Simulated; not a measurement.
Consider the redistribution: `N[SiH2][SiH](O)S` + `C[BH][AlH2]` → `CB[SiH](O)S` + `N[SiH2][AlH2]`.

Isolated molecules relaxed with PBE0-D4/def2-TZVP; ΔE leaves out vibrations. CCSD(T)/CBS is the MP2 limit (def2-TZVPP, def2-QZVPP) plus CCSD(T) − MP2 in def2-TZVPP, frozen cores. DFT in def2-TZVPP. B3LYP here is the variant with VWN-RPA as its local correlation; programs differ in this. One conformer a species, not always the lowest. Close contacts that the SMILES don't draw, and that count in the energies: S···B 2.13 Å in `CB[SiH](O)S`.

```csv
level,ΔE (kJ/mol)
PBE-D4,-27.5
r2SCAN-D4,-17.8
PBE0-D4,-19.4
B3LYP-D4,-4.1
B2PLYP,-6.5
CCSD(T)/def2-TZVPP,-10.8
HF/def2-QZVPP,38.7
SCS-MP2/def2-QZVPP,-5.9
```

(1) What does CCSD(T)/CBS give? (Best estimate.)

Largest T1 diagnostic among the species: 0.012.

## Answers

(1) Computed: -8.3 kJ/mol. The listed levels differ from it by -19.2, -9.5, -11.1, 4.2, 1.8, -2.5, 47.0, 2.4 kJ/mol.

From PBE to PBE0 (25 % exact exchange), in def2-TZVPP and without D4, ΔE moves by +7.8 kJ/mol. In def2-TZVPP, CCSD(T) changes the Hartree–Fock value by −48.7 kJ/mol (the triples alone add −8.3 kJ/mol) and MP2 changes it by −56.1 kJ/mol.

CCSD(T)/CBS has its own doubt, a few kJ/mol and more with outer-core shells, so smaller differences from it don't rank the levels.

Wall times of runs on species here (9 to 12 atoms): PBE-D4/def2-TZVPP single point (4 runs), 1.1 to 3 s each; CCSD(T)/def2-TZVPP single point (4 runs), 9.5 s to 3.8 min each. They ran on 2 to 4 threads of various AMD EPYC and Arm Neoverse processors. The hosts were shared, so the times are rough. The program was a development build.
